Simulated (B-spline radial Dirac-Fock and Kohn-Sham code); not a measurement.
In the model described below, an N3 (4p3/2) vacancy in Cm⁺ in the configuration [Rn] 5f7 7s1 7p1 (not the ground configuration), lives for 0.071 fs, which corresponds to a natural width of 9.24 eV. Out of 1000 such holes, about 0.87 decay by emitting a photon, 930 by a Coster-Kronig transition that moves the hole within the N shell, and the rest by ordinary Auger emission. The strongest X-ray line is N3-O1 at 824.0 eV, with 37 % of the radiative rate. The strongest electron group is N3-N5O5 near 186 eV, with 16 % of the non-radiative rate. The Coster-Kronig yields by final subshell (the deeper hole where both stay in the shell) are N4 0.129, N5 0.550, N6 0.098, N7 0.153. Independent-particle models tend to overestimate Coster-Kronig rates.

Model: independent-particle rates on relativistic LDA orbitals of the hole state (multipoles up to L = 3, Coulomb Auger matrix elements, transition energies from Dirac-Fock). Program: a radial B-spline solver.

Values without a named source are computed, but for edge energies of neutral atoms, which are taken from tables.
